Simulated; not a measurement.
The numbers below are computed, except where a source is named.
Exchange energies: the exact (Fock) value of the Kohn-Sham orbitals and density-functional approximations, as 100 (|E| - |E exact|)/|E exact|, negative where the magnitude is too small. Species: Cr+ [Ar] 3d5; Ni10+ [Ar]; Mo+ [Kr] 4d5; N3+ [He] 2s2. Level of theory: non-relativistic Kohn-Sham, exchange-only PBE, spin-polarised, spherical densities, point nucleus (a radial shooting solver on a logarithmic mesh with Libxc functionals). Every spin shell is full or empty, so the densities are truly spherical. Functionals are evaluated on that one density, not self-consistently.

| functional | Cr+ | Ni10+ | Mo+ | N3+ |
|---|---|---|---|---|
| exact (hartree) | -47.4924 | -53.7690 | -119.634 | -5.12264 |
| LDA | -6.52 | -6.97 | -5.20 | -12.75 |
| PBEsol | -2.79 | -3.10 | -2.40 | -5.23 |
| RPBE | +0.14 | -0.07 | -0.19 | +0.62 |
| PW91 | +0.18 | -0.07 | +0.01 | -0.60 |
| PW86 | +0.52 | +0.30 | -0.08 | +0.76 |
| OPTX | +0.62 | +0.39 | +1.05 | 0.00 |
| AM05 | -5.83 | -6.18 | -4.81 | -10.06 |
| SOGGA | -2.82 | -3.13 | -2.41 | -5.37 |
| EV93 | +0.76 | +0.66 | -0.16 | +4.59 |
| revTPSS | -0.44 | -0.62 | -0.86 | +0.30 |
| SCAN | +0.42 | +0.30 | +0.22 | -0.34 |
| r2SCAN | +0.16 | -0.01 | -0.05 | -0.42 |
| Tao-Mo | -0.20 | -0.35 | -0.74 | +0.68 |
| TASK | -2.70 | -2.79 | -2.33 | -2.87 |

Cost: 4 timed runs behind this needed 0.16 to 0.39 s of wall time each, on one thread (processor not recorded).
